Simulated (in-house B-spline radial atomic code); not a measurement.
Configurations of Th8+, with energies counted from [Xe] 4f14 5d10 6s2 6p2. Level of theory: Dirac-Hartree-Fock, average of configuration, Fermi nucleus of rms radius 5.7848 fm; calculated with a radial B-spline atomic code at the basis-set limit. Energies include first-order Breit, QED and recoil terms.

Occupations are held fixed; configurations that lie above the ionisation limit could autoionise.

```tsv
configuration	E - E(ref) (eV)	highest orbital	its <r> (bohr)
[Xe] 4f14 5d10 6s1 6p2 6f1	84.278	6f7/2	2.846
[Xe] 4f14 5d10 6s1 6p2 7d1	89.088	7d5/2	3.583
[Xe] 4f14 5d10 6s1 6p2 8g1	119.41	8g7/2	8.919
[Xe] 4f14 5d9 6s2 6p2 6f1	140.28	6f7/2	2.816
[Xe] 4f14 5d9 6s2 6p2 9g1	179.7	9g7/2	11.58
[Xe] 4f13 5d10 6s2 6p2 9g1	432.5	9g7/2	11.56
[Kr] 4d9 4f14 5s2 5p6 5d10 6s2 6p3	688.53	6p3/2	1.672
[Kr] 4d9 4f14 5s2 5p6 5d10 6s2 6p2 10f1	788.67	10f7/2	11.62
```

Question: Order these further configurations by energy, lowest first.
A. [Xe] 4f14 5d10 6s2 6p1 10g1
B. [Xe] 4f14 5d10 5f1 6s1 6p2
C. [Kr] 4d9 4f14 5s2 5p6 5d10 6s2 6p2 8s1
D. [Xe] 4f13 5d10 6s2 6p2 10d1
E. [Xe] 4f14 5d10 6s2 6p1 7g1

Answer: B (41.202 eV), E (88.148 eV), A (100.3 eV), D (428.72 eV), C (758.41 eV).

Question: How far above the reference does [Xe] 4f14 5d10 6s1 6p2 10f1 lie?

Answer: 122.64 eV; its least bound orbital is 10f7/2 with <r> = 11.72 bohr.

Question: How far above the reference does [Xe] 4f14 5d10 6s1 6p2 9d1 lie?

Answer: 113.78 eV; its least bound orbital is 9d5/2 with <r> = 7.499 bohr.

Question: How far above the reference does [Xe] 4f14 5d10 6s2 6p1 7s1 lie?

Answer: 40.561 eV; its least bound orbital is 7s1/2 with <r> = 2.653 bohr.

Time and hardware: 17 timed runs behind this took 1.2 to 1.9 s of wall time each (median 1.5 s), on one thread (processor not recorded).
